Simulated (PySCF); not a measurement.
# Spinor energies of Ac⁸⁷⁺ (actinium, charge +87)

Start: 1s2. Calculated with PySCF 2.14 in an even-tempered Gaussian basis (14 s from 350 bohr⁻², ratio 2.4; 12 p from 460 bohr⁻², ratio 2.4; 3 d from 1400 bohr⁻², ratio 2.6; 3 f from 2100 bohr⁻², ratio 2.6): generalised Hartree-Fock with the X2C-1e Hamiltonian and a Gaussian nucleus; one run each with spin-orbit coupling (SO) switched off, then screened by Boettger's factors, then bare.

```tsv
spinor shell	electrons	ε, spin-free (eV)	ε, screened SO (eV)	ε, bare SO (eV)	weight of nominal j (screened SO)	rms radius, screened SO (bohr)
1s1/2	2	-120311.1	-120311.1	-120311.1	1.000	0.0160
```

```csv
quantity,spin-free,screened SO,bare SO
E (hartree),-8915.64630,-8915.64630,-8915.64630
M_J,0,0,0
⟨J²⟩,0.000,0.000,0.000
⟨L²⟩,0.000,0.000,0.000
⟨S²⟩,0.000,0.000,0.000
```

Breit and QED terms are absent; they matter most for the inner s and p1/2 levels.

Densities and radii are taken from the X2C orbitals without a picture-change correction, which distorts them close to the nucleus.

Without spin-orbit coupling the j labels of p, d and f shells carry no meaning; the spin-free column gives the mean over the occupied spinors of each nl shell.
